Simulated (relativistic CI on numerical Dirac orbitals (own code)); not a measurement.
# Slater and spin-orbit integrals, Sg LIX

Calculated at this level of theory: Dirac-Coulomb-Breit CI, KLI orbitals optimised for each configuration, model QED, unscaled Slater integrals (own radial code, finite nucleus).

Slater integrals F^k, G^k are unscaled and averaged over j, outside the closed core [Ar] 3d10; ζ comes from projecting the Hamiltonian with its Breit term on Σ l·s of the shell.

- 4s²4p⁶4d¹⁰4f²: F^2(4f,4f) = 444540, F^4(4f,4f) = 292440, F^6(4f,4f) = 214760, ζ(4f) = 77933 cm⁻¹; <r>(4f) = 0.241, <r^2>(4f) = 0.06568 (bohr units).
- 4s²4p⁶4d⁹4f³: ζ(4d) = 354580, F^2(4f,4f) = 443960, F^4(4f,4f) = 292030, F^6(4f,4f) = 214460, F^2(4d,4f) = 383360, F^4(4d,4f) = 248210, G^1(4d,4f) = 374430, G^3(4d,4f) = 263480, G^5(4d,4f) = 195200, ζ(4f) = 77492 cm⁻¹; <r>(4d) = 0.2624, <r^2>(4d) = 0.07892, <r>(4f) = 0.2412, <r^2>(4f) = 0.06583 (bohr units).
- 4s²4p⁵4d¹⁰4f³: ζ(4p) = 3.2816e+06, F^2(4f,4f) = 443960, F^4(4f,4f) = 292030, F^6(4f,4f) = 214460, F^2(4p,4f) = 391600, G^2(4p,4f) = 302780, G^4(4p,4f) = 223980, ζ(4f) = 77303 cm⁻¹; <r>(4p) = 0.2582, <r^2>(4p) = 0.07603, <r>(4f) = 0.2412, <r^2>(4f) = 0.06583 (bohr units).

Averages of the first 10 configurations, taken without configuration mixing, which lowers the lowest level and can move excited configurations by several eV; other configurations of the list can lie among them:

```tsv
Configuration	Parity	States	Average energy above the lowest level (eV)
4s²4p⁶4d¹⁰4f²	even	91	44.0
4s²4p⁶4d⁹4f³	odd	3640	485.2
4s²4p⁵4d¹⁰4f³	even	2184	1089.1
4s²4p⁶4d¹⁰4f5s	odd	28	708.1
4s²4p⁶4d¹⁰4f5p	even	84	977.1
4s²4p⁶4d¹⁰5s²	even	1	1391.6
4s4p⁶4d¹⁰4f³	odd	728	1715.6
4s²4p⁶4d⁹4f²5s	even	1820	1144.2
4s²4p⁶4d¹⁰5s5p	odd	12	1655.8
4s²4p⁶4d¹⁰4f5d	odd	140	1240.2
```

Run time: the run behind this took 1.6 s of wall time on one thread (processor not recorded).
